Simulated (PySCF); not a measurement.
**Heteronuclear NMR**

Atom-mapped SMILES (the numbers label the heavy atoms): `[CH3:1][NH:2][Si@H:3]1[CH2:4][C@H:5]([CH3:6])[CH2:7]1`. Each H is labelled by its parent atom. Ha(C4), Ha(C7) are cis to N2 on the ring; Hb(C4), Hb(C7) are trans to N2 on the ring.

[PySCF 2.14.0 with density-fitted response routines: shieldings: GIAO PBE0/pcSseg-1; structure optimised with GFN2-xTB; isolated molecule; non-relativistic Hamiltonian; equivalent nuclei averaged; a single conformation]

Q: What are the $^{29}$Si shifts?

A: 
| atoms | environment | σ (ppm) | δ (ppm) |
| --- | --- | --- | --- |
| Si3 | silicon bonded to 2 C, N, H, in a 4-membered ring | 354.9 | -11.7 |

Shieldings were converted by a linear fit to measured shifts: $^{29}$Si (scatter 8.9 ppm rms, 25.8 ppm with the 6 outliers that the fit left out vs TMS, solution or neat liquid). Occasional misses reach two or three times the rms, and more in compound classes unlike the fitted ones.

On a 400 MHz spectrometer $^{29}$Si resonates near 79.5 MHz, so 1 ppm is 79.5 Hz.

Q: Where does $^{15}$N resonate?

A: 
| atoms | environment | σ (ppm) | δ (ppm) |
| --- | --- | --- | --- |
| N2 | nitrogen bonded to C, Si, H | 233.3 | -363.0 |

Shieldings were converted by a linear fit to measured shifts: $^{15}$N: δ = -148.07 − 0.921σ (rms 6.3 ppm, 71 shifts vs CH3NO2, solution or neat liquid). A few per cent of atoms miss by over 2 rms, more outside the fitted compound classes.

On a 500 MHz spectrometer $^{15}$N resonates near 50.7 MHz, so 1 ppm is 50.7 Hz.

The PBE0/pcSseg-1 NMR shielding run behind this (20 atoms in its input) took 1.7 min on one thread of Intel Xeon at 2.5 GHz, with a peak memory of 0.84 GiB. The host was shared with other jobs.
